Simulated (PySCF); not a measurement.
## Spin states and ions at one geometry of [At2]+

PySCF 2.14.0, UKS r2SCAN, At def2-SVP with ECP60; non-relativistic Hamiltonian with scalar-relativistic core potentials where named; density fitting; no spin-orbit coupling; singlets restricted, open shells unrestricted. The geometry is relaxed for charge +1, doublet, vacuum:

```xyz
2

At    0.0000    0.0000    1.4040
At    0.0000    0.0000   -1.4040
```

Energies count from the relaxed state; an electron taken off or put on is at rest in vacuum. Charges and spins are Mulliken's.

```tsv
state	energy (eV)	spin squared	charge on At1 (e)	spin on At1 (e)	dipole about the centre of mass (D)
charge +1, doublet, vacuum	0.00	0.75	0.50	0.50	0.00
charge +1, quartet, vacuum	1.12	3.76	0.50	1.50	0.00
charge +2, triplet, vacuum	14.79	2.00	1.00	1.00	0.00
charge 0, singlet, vacuum	-8.93	0.00	0.00	0.00	0.00
charge 0, triplet, vacuum	-7.56	2.01	0.00	1.00	0.00
```

**Question.** What does the state charge +1, sextet, vacuum give?

**Answer.** energy (eV) 12.98, spin squared 8.76, charge on At1 (e) 0.50, spin on At1 (e) 2.50, dipole about the centre of mass (D) 0.00.

With an electron taken off (triplet) the charges change, summed by element, by At +1.00 e. The vertical ionisation energy is 14.79 eV, against −ε(HOMO) = 11.88 eV over both spins of the relaxed state. The level lies 2.9 eV too high, as is usual for semilocal functionals and global hybrids, which keep a self-interaction error.

With an electron put on (singlet, the lower of the two states computed) the charges change, summed by element, by At -1.00 e. The vertical electron affinity is 8.93 eV, against −ε(LUMO) = 11.70 eV over both spins of the relaxed state.

Open shells may have lower solutions than those found.

No frequency check is given that shows the relaxed geometry to be a minimum.

Run times: 7 timed runs behind this (inputs of 2 atoms) needed 0.6 to 6.8 s of wall time each (median 1 s), on 2 threads of Arm Neoverse V1. The hosts were shared with other jobs, which can slow a run.
